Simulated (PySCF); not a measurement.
Start geometry of `N#C[Si@H](N)[SiH3]` from GFN2-xTB (Å):
```
atom  x, y, z in Å
N1    -0.869    2.941   -0.760
C2    -0.690    1.809   -0.710
Si3   -0.391   -0.044   -0.565
N4    -1.586   -0.791    0.426
Si5    1.706   -0.405    0.329
H6    -0.696   -0.511   -1.923
H7    -1.508   -0.760    1.430
H8    -2.557   -0.754    0.160
H9     1.663   -1.302    1.488
H10    2.587   -1.019   -0.667
H11    2.346    0.838    0.767
```

Q: What comes out of this run: PySCF 2.14.0, PBE0-D3(BJ)/def2-SVP geometry optimisation, gas phase?

A: 
```
atom  x, y, z in Å
N1    -0.7294    3.0018   -0.6489
C2    -0.5863    1.8509   -0.5966
Si3   -0.3736   -0.0106   -0.4578
N4    -1.5328   -0.7566    0.5731
Si5    1.7964   -0.3745    0.3764
H6    -0.5758   -0.5026   -1.8487
H7    -1.4289   -0.6902    1.5795
H8    -2.5126   -0.7635    0.3092
H9     1.7108   -1.2941    1.5529
H10    2.6447   -1.0090   -0.6771
H11    2.4142    0.9168    0.8004
```

The energy falls by 0.105 eV over 5 energy and gradient evaluations, the largest force component goes from 0.0350 to 4.0e-04 Eh/bohr, and the atoms move by 0.056 Å rms after alignment. The bond that changes most is Si3–Si5 (SiH silicon to SiH3 silicon), which lengthens by 0.045 Å. Bonds longer at the end by more than 0.005 Å: 8 of 10; shorter: 0. Among the angles that change most is Si5–Si3–H6, from 119.8° to 113.9°. Rotational constants go from 3811, 2049, 1466 to 3641, 2069, 1453 MHz. The orientation of the end geometry is arbitrary; only internal coordinates are fixed.

The run used 108 basis functions and 34 SCF cycles in all. On one thread of an x86-64 server (shared host), this took 20 s.

Whether it is a minimum is left open (no frequencies). One conformer, not necessarily the lowest.
